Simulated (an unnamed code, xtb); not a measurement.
One start relaxed at several levels (xtb for GFN2-xTB, else the unnamed code in def2-TZVP; the unnamed code runs unrestricted): GeH5Si (intended: SMILES [SiH2][GeH3]), every atom displaced at random, sigma 0.10 A.

```xyz
7

Si     0.2783     1.2649    -0.8213
Ge     0.0459    -0.6043     0.7671
H     -1.1951     1.5890    -1.2374
H      1.0263     1.1723    -1.9959
H      0.7327    -0.4429     1.9213
H     -1.3043    -0.9329     1.1461
H      0.4163    -2.0461     0.2203
```
Charge 0, spin multiplicity 2.

Saddle points are followed down their imaginary modes. Bonds are judged by distance (1.2 times the sum of covalent radii, 1.32 for bridging hydrogen, 1.5 where pieces are held stiffly; atoms across a flat four-ring of two O, N, S or halogen bridges, and doubly bridged s-block atoms, are not joined).

The multiplicity alone is fixed; the levels may sit in different spatial states.

```csv
level,first stationary point,lowering from it (kcal/mol),final structure,point group,Ge–Si bonds (Å),Ge–H bonds (Å),Si–H bonds (Å),lowest mode (cm⁻¹),"rough cost (core-s, shared machine)"
GFN2-xTB,probably a shallow saddle point (51i cm⁻¹; another run reaches a lower structure with the same bonds),0.1,same bonds,C1,2.317,1.501 to 1.507,1.465,57,-
PBE,minimum,0.0,same bonds,Cs,2.382,1.547 to 1.552,1.499,110,100
r2SCAN0,minimum,0.0,same bonds,Cs,…,…,…,…,300
```

### Question
Estimate the withheld r2SCAN0 entries.

### Answer

- r2SCAN0, Ge–Si bonds (Å): 2.361
- r2SCAN0, Ge–H bonds (Å): 1.529 to 1.533
- r2SCAN0, Si–H bonds (Å): 1.482
- r2SCAN0, lowest mode (cm⁻¹): 120

GFN2-xTB: Another start of this set ends 10.2 kcal/mol lower at this level ([SiH3][GeH2]; C1).
GFN2-xTB: This xTB method has no spin polarisation; the multiplicity only sets the occupations.
PBE: Another start of this set ends 5.67 kcal/mol lower at this level ([SiH3][GeH2]; Cs).
PBE: At the end point <S²> = 0.75.
r2SCAN0: Another start of this set ends 6.01 kcal/mol lower at this level ([SiH3][GeH2]; Cs).
r2SCAN0: At the end point <S²> = 0.76.
